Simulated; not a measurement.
Reaction (substitution at a C–N bond): `BCN[SiH2]C` + silanol → `BCO[SiH3]` + `C[SiH2]N`

Computed with an electronic-structure code on PBE0-D4/def2-TZVP structures; ΔE is electronic, products minus reactants. CCSD(T)/CBS adds triple-zeta CCSD(T) − MP2 to the extrapolated MP2 energy (def2 sets, frozen cores). Functionals use def2-TZVPP. Each species was taken in one conformer, which may not be the lowest.

`BCN[SiH2]C`:

Z-matrix (Å, degrees):
```
C
N 1 1.443
B 1 1.544 2 118.3
H 1 1.113 2 112.7 3 -119.6
H 1 1.103 2 111.5 3 125.7
Si 2 1.719 1 124.4 3 171.9
H 2 1.006 1 113.9 3 11.4
H 3 1.200 1 121.8 2 -6.1
H 3 1.197 1 118.7 2 176.0
C 6 1.867 2 111.8 1 62.9
H 6 1.497 2 112.1 1 -57.5
H 6 1.488 2 106.0 1 -175.7
H 10 1.092 6 111.1 2 60.2
H 10 1.093 6 110.4 2 -179.4
H 10 1.093 6 111.1 2 -60.3
```

`O[SiH3]`:

```xyz
6

O    -0.265   -1.249    0.106
Si    0.188    0.335    0.095
H    -0.936   -1.527   -0.518
H     0.753    0.736   -1.223
H     1.220    0.469    1.147
H    -0.959    1.236    0.393
```

`BCO[SiH3]`:

Z-matrix (Å, degrees):
```
C
O 1 1.414
B 1 1.547 2 115.4
H 1 1.106 2 111.1 3 122.6
H 1 1.106 2 111.1 3 -122.6
Si 2 1.643 1 121.8 3 -179.8
H 3 1.197 1 117.4 2 180.0
H 3 1.194 1 122.2 2 -0.0
H 6 1.491 2 110.8 1 59.7
H 6 1.481 2 106.7 1 179.9
H 6 1.491 2 110.8 1 -59.9
```

`C[SiH2]N`:

Z-matrix (Å, degrees):
```
C
Si 1 1.871
H 1 1.093 2 111.2
H 1 1.094 2 110.5 3 119.8
H 1 1.093 2 111.2 3 -120.4
N 2 1.720 1 116.4 3 60.2
H 2 1.489 1 108.4 3 -179.4
H 2 1.489 1 108.4 3 -60.3
H 6 1.007 2 120.7 1 73.7
H 6 1.007 2 120.7 1 -73.5
```

```tsv
level	ΔE (eV)
r2SCAN-D4	0.16
PBE0	0.17
MP2/def2-QZVPP	0.21
HF/CBS(def2)	0.07
```

Task: What does CCSD(T)/CBS give? (Estimate.)

Result: The calculation gave: +0.18 eV. The listed levels differ from it by -0.02, -0.01, 0.03, -0.11 eV.

Largest T1 diagnostic among the species: 0.011.

In def2-TZVPP, CCSD(T) changes the Hartree–Fock value by +0.10 eV (the triples alone add +0.01 eV) and MP2 changes it by +0.13 eV.

CCSD(T)/CBS has its own doubt, a few kJ/mol and more with outer-core shells, so smaller differences from it don't rank the levels.

Wall times of runs on species here (6 to 15 atoms): PBE0-D4/def2-TZVPP single point (4 runs), 1 to 3.9 s each on 2 to 4 threads; r2SCAN-D4/def2-TZVPP single point (4 runs), 2 to 6.5 s each on 2 to 4 threads; MP2/def2-QZVPP single point (4 runs), 4.3 to 36 s each on 2 to 4 threads; PBE0-D4/def2-TZVP relaxation (4 runs), 6 s to 2.6 min each on 2 to 4 threads; PBE0-D4/def2-TZVP vibrational analysis (3 runs), 22 s to 2.1 min each on 2 threads; CCSD(T)/def2-TZVPP single point (4 runs), 5.5 s to 18 min each on 2 to 4 threads. They ran on Arm Neoverse V1 or Intel Xeon Platinum 8488C (where recorded). Some hosts were shared, so the times are rough. The program was a development build.
